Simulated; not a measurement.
Reactions of `CB[SiH]1C[SiH2]1`.

Program: an electronic-structure code. Geometries: PBE0-D4/def2-TZVP. ΔE: electronic, gas phase. CCSD(T)/CBS adds triple-zeta CCSD(T) − MP2 to the extrapolated MP2 energy (def2 sets, frozen cores). This one scheme is used for every species. def2 core potentials past Kr. For I outer-core shells are correlated without core-valence functions, which leaves a few kJ/mol of doubt a bond. Each species was taken in one conformer, which may not be the lowest. Close contacts that the SMILES don't draw, and that count in the energies: Cl···B 2.30 Å in `CBC(C)Cl`.

```tsv
reaction	MP2/CBS(def2) (kJ/mol)	CCSD(T)/CBS(def2) (kJ/mol)
`CB[SiH]1C[SiH2]1` + H₂O → `CBO` + `C1[SiH2][SiH2]1`	-99	-107
`CB[SiH]1C[SiH2]1` + PH₃ → `CBP` + `C1[SiH2][SiH2]1`	14	8
`CB[SiH]1C[SiH2]1` + HI → `CBI` + `C1[SiH2][SiH2]1`	-46	-46
`CB[SiH]1C[SiH2]1` + `BC` → `BCBC` + `C1[SiH2][SiH2]1`	22	15
`CB[SiH]1C[SiH2]1` + `CCCl` → `CBC(C)Cl` + `C1[SiH2][SiH2]1`	31	26
```

Largest T1 diagnostic: 0.015, for `CBP`.

Wall-clock times of runs on species here: PBE0-D4/def2-TZVP vibrational analysis (10 runs), 0.8 s to 3.3 min each. They ran on 2 threads of various AMD EPYC, Arm Neoverse and Intel Xeon processors (where recorded). Some shared hosts; development build.
